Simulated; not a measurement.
Reactions of H$_{5}$NSi$_{2}$Zn (`[ZnH][SiH]1N[SiH2]1`).

Program: an electronic-structure code. Geometries: PBE0-D4/def2-TZVP. ΔE: electronic, gas phase. CCSD(T)/CBS adds triple-zeta CCSD(T) − MP2 to the extrapolated MP2 energy (def2 sets, frozen cores). This one scheme is used for every species. DFT in def2-TZVPP. Scalar relativity is left out up to krypton. Each species was taken in one conformer, which may not be the lowest.

```csv
reaction,ωB97X-V (kcal/mol),B2PLYP (kcal/mol)
`[ZnH][SiH]1N[SiH2]1` + `ClBCl` → `Cl[BH][ZnH]` + `Cl[SiH]1N[SiH2]1`,6.9,7.8
`[ZnH][SiH]1N[SiH2]1` + `[AlH2][SiH2]Cl` → `[AlH2][SiH2][ZnH]` + `Cl[SiH]1N[SiH2]1`,-7.5,-7.5
`[ZnH][SiH]1N[SiH2]1` + `CN(C)C=O` → `C[N](C)[ZnH]` + `O=C[SiH]1N[SiH2]1`,24.0,22.9
`[ZnH][SiH]1N[SiH2]1` + `CC(Cl)Cl` → `C[CH](Cl)[ZnH]` + `Cl[SiH]1N[SiH2]1`,-28.0,-28.7
`[ZnH][SiH]1N[SiH2]1` + `O[SiH2]CCl` → `O[SiH2][CH2][ZnH]` + `Cl[SiH]1N[SiH2]1`,-38.2,-38.4
`[ZnH][SiH]1N[SiH2]1` + acetaldehyde → `O=C[SiH]1N[SiH2]1` + `[CH3][ZnH]`,10.5,9.7
```

**Question.** Give the CCSD(T)/CBS values in the same order. (An estimate is asked.)

**Answer.** The calculation gave: 7.1, -7.6, 21.8, -28.6, -38.9, 9.8 kcal/mol.

Largest T1 diagnostic: 0.015, for `O=C[SiH]1N[SiH2]1`.

Wall times of runs on species here (4 to 12 atoms): PBE0-D4/def2-TZVPP single point (15 runs), 0.75 to 4 s each; PBE0-D4/def2-TZVP vibrational analysis (12 runs), 13 s to 2.3 min each. They ran on 2 to 4 threads of various AMD EPYC and Arm Neoverse processors. The hosts were shared, so the times are rough. The program was a development build.
